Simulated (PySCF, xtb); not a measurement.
3-methylideneoxolane (C₅H₈O), SMILES C=C1CCOC1. Other conformers were not sampled.

Harmonic wavenumbers (cm⁻¹) from GFN2-xTB (xtb) at its own minimum, in rising order: 88, 224, 347, 408, 580, 656, 680, 842, 889, 894, 940, 967, 975, 1019, 1055, 1092, 1152, 1159, 1218, 1232, 1258, 1280, 1312, 1411, 1452, 1457, 1482, 1748, 2831, 2853, 2967, 2968, 2996, 3012, 3110, 3135.

Task: What does PBE0-D3(BJ)/def2-SVP (PySCF 2.14.0) give at its own minimum? (Estimate from the structure and the level; the computed values follow.)

Result: 74, 247, 360, 430, 595, 666, 696, 832, 893, 909, 937, 972, 1008, 1009, 1084, 1168, 1205, 1217, 1258, 1273, 1297, 1334, 1384, 1426, 1439, 1475, 1499, 1774, 2994, 3000, 3065, 3103, 3138, 3148, 3161, 3260. Paired by order, the mean absolute difference is 48 cm⁻¹ and the zero-point energies are 73.9 and 76.2 kcal/mol.
